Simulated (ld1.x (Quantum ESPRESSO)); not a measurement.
## radium (Ra): RRKJ pseudisation with BP86, non-relativistic reference atom.

ld1.x (Quantum ESPRESSO) 7.5 input, shortened:

```
&input
   title='Ra', zed=88., rel=0, dft='BP', iswitch=3,
   config='[Rn] 6d1 7s1 7p0'
 /
 &inputp
   pseudotype=2, tm=.false., rho0=0.001, lloc=1,
   nlcc=.false.
 /
3
7S  1  0   1.00   0.00  3.60  3.60  0.0
6D  3  2   1.00   0.00  4.20  4.20  0.0
6P  2  1   6.00   0.00  2.80  2.80  0.0
 &test
   configts(1)='6p6 6d1 7s1 7p0'
 /
```

All-electron outer shells of the reference configuration (BP86, non-relativistic, ld1.x):

```csv
shell,level (eV),outermost node (bohr),outermost maximum (bohr)
5d,-75.27,0.46,0.88
6s,-27.12,0.96,1.71
6p,-15.92,1.02,1.91
7s,-2.59,2.26,4.70
6d,-1.87,1.20,2.78
7p,-1.07,2.65,6.04
```

Q: Does the generator finish with these settings?

A: No. ld1.x (Quantum ESPRESSO) 7.5 stopped with "compute_chi: n is too large": the Bessel-function wave could not be built (negative determinant in compute_phi), and the routine for χ then failed on it.

Cost: the run behind this lasted 0.15 s of wall time on one thread (processor not recorded).
